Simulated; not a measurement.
Results of a calculation; reference values are marked as such.
Neutral curium, 96 electrons, occupied as [Rn] 5f7 6d1.5 7s1.5 (fractional occupations, a model configuration). Level of theory: Dirac Kohn-Sham, exchange-only B88, spin-unpolarised, spherical densities, point nucleus; open shells are shared between the two j in proportion to 2j + 1 (a radial shooting solver on a logarithmic mesh with Libxc functionals).

Unscreened Slater integrals over Kohn-Sham orbitals (eV). Large and small components are both included. Empty in this configuration: 7p1/2.

integral           value
F0(6d5/2,6d5/2)   6.9572
F2(6d5/2,6d5/2)   3.3522
F4(6d5/2,6d5/2)   2.1323
F0(6d5/2,6d3/2)   7.3378
F2(6d5/2,6d3/2)   3.5522
G2(6d5/2,6d3/2)   3.5387
G4(6d5/2,6d3/2)   2.2609
F0(6d5/2,7s1/2)   6.5091
G2(6d5/2,7s1/2)   2.7847
F0(6d5/2,5f7/2)   9.2715
F2(6d5/2,5f7/2)   2.5248
F4(6d5/2,5f7/2)   1.2700
G1(6d5/2,5f7/2)   1.4679
G3(6d5/2,5f7/2)   1.0428
G5(6d5/2,5f7/2)  0.76946
F0(6d5/2,7p1/2)   5.1245
G3(6d5/2,7p1/2)   1.3702
F0(6d3/2,6d3/2)   7.7755
F2(6d3/2,6d3/2)   3.8171
F0(6d3/2,7s1/2)   6.7930
G2(6d3/2,7s1/2)   2.7094
F0(6d3/2,5f7/2)   10.140
F2(6d3/2,5f7/2)   3.0153
G3(6d3/2,5f7/2)   1.3271
G5(6d3/2,5f7/2)  0.97678
F0(6d3/2,7p1/2)   5.2654
G1(6d3/2,7p1/2)   1.9215
F0(7s1/2,7s1/2)   6.2641
F0(7s1/2,5f7/2)   7.9963
G3(7s1/2,5f7/2)  0.45609
F0(7s1/2,7p1/2)   5.0546
G1(7s1/2,7p1/2)   2.9682
F0(5f7/2,5f7/2)   19.795
F2(5f7/2,5f7/2)   9.6626
F4(5f7/2,5f7/2)   6.2567
F6(5f7/2,5f7/2)   4.5754
F0(5f7/2,7p1/2)   5.7735
G4(5f7/2,7p1/2)  0.17317
F0(7p1/2,7p1/2)   4.3675

Timing: the run behind this took 0.29 s of wall time on one thread (processor not recorded).
